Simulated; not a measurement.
Correlation energies from several functionals, in hartree. Species: Cu [Ar] 3d10 4s1; Cn [Rn] 5f14 6d10 7s2; Mn [Ar] 3d5 4s2; Mg+ [Ne] 3s1; Fr4+ [Hg] 6p3. All-electron calculation, non-relativistic Kohn-Sham, PBE, spin-polarised, spherical densities, point nucleus. Program: a radial shooting solver on a logarithmic mesh with Libxc functionals. Every spin shell is full or empty, so the densities are truly spherical. Functionals are evaluated on that one density, not self-consistently.

[
 {"functional": "PW92", "Cu": "-2.5436", "Cn": "-12.205", "Mn": "-2.0527", "Mg+": "-0.84178", "Fr4+": "-8.8839"},
 {"functional": "VWN5", "Cu": "-2.5558", "Cn": "-12.251", "Mn": "-2.0627", "Mg+": "-0.84608", "Fr4+": "-8.9199"},
 {"functional": "PBEsol", "Cu": "-1.5388", "Cn": "-8.2425", "Mn": "-1.2050", "Mg+": "-0.45152", "Fr4+": "-5.8445"},
 {"functional": "LYP", "Cu": "-1.3692", "Cn": "-6.2578", "Mn": "-1.0853", "Mg+": "-0.42831", "Fr4+": "-4.5716"},
 {"functional": "P86", "Cu": "-1.5246", "Cn": "-8.2945", "Mn": "-1.1917", "Mg+": "-0.42778", "Fr4+": "-5.8721"},
 {"functional": "PW91", "Cu": "-1.4562", "Cn": "-7.9250", "Mn": "-1.1376", "Mg+": "-0.42079", "Fr4+": "-5.6107"},
 {"functional": "AM05", "Cu": "-2.3404", "Cn": "-11.581", "Mn": "-1.8799", "Mg+": "-0.75841", "Fr4+": "-8.3879"},
 {"functional": "OP (B88)", "Cu": "-1.3182", "Cn": "-6.1745", "Mn": "-1.0370", "Mg+": "-0.41776", "Fr4+": "-4.4850"},
 {"functional": "TPSS", "Cu": "-1.3438", "Cn": "-7.4158", "Mn": "-1.0469", "Mg+": "-0.38350", "Fr4+": "-5.2202"},
 {"functional": "revTPSS", "Cu": "-1.3666", "Cn": "-7.4677", "Mn": "-1.0688", "Mg+": "-0.39389", "Fr4+": "-5.2604"},
 {"functional": "SCAN", "Cu": "-1.3645", "Cn": "-7.4755", "Mn": "-1.0584", "Mg+": "-0.37947", "Fr4+": "-5.2518"},
 {"functional": "r2SCAN", "Cu": "-1.3720", "Cn": "-7.4756", "Mn": "-1.0664", "Mg+": "-0.38251", "Fr4+": "-5.2707"},
 {"functional": "B95", "Cu": "-1.5987", "Cn": "-9.2860", "Mn": "-1.2340", "Mg+": "-0.44178", "Fr4+": "-6.5364"}
]

Run times: 5 timed runs behind this took 0.18 to 0.54 s of wall time each (median 0.31 s), on one thread (processor not recorded).
